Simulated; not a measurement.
Mulliken charges of C2H2F2HfO (`C#[C][Hf]([OH])([F])[F]`) from PBE/def2-TZVPP (PBE0-D4/def2-TZVP geometry).

```tsv
atom	x (Å)	y (Å)	z (Å)	charge (e)
C1	2.182	-1.019	-0.742	-0.231
C2	1.203	-0.408	-0.365	-0.168
Hf3	-0.532	0.729	0.319	0.979
O4	-2.044	-0.419	0.299	-0.376
F5	-0.797	2.211	-0.845	-0.296
F6	-0.196	1.368	2.080	-0.296
H7	3.043	-1.555	-1.073	0.196
H8	-2.860	-0.908	0.326	0.191
```

**Question.** By hand: the dipole of these point charges (1 e Å = 4.8032 D).

**Answer.** Σ q r = (-0.114, -0.362, -0.081) e Å, of length 0.388 e Å = 1.86 D.

**Question.** How does the dipole of the full density compare? (Best estimate.)

**Answer.** The calculation gave: (-0.264, -0.401, -0.061) e Å, 2.32 D; the point charges give 0.80 times that, at 16° from its direction.

Point charges leave out the atoms' own dipoles, such as those of lone pairs, and Mulliken's split depends on the basis, so the two needn't agree.

Wall-clock times of runs on this molecule (8 atoms): PBE0-D4/def2-TZVPP single point, 2.8 s; PBE0-D4/def2-TZVP relaxation, 40 s; PBE0-D4/def2-TZVP vibrational analysis, 1.8 min. They ran on 4 threads of Arm Neoverse V2. The hosts were shared, and the program was a development build.
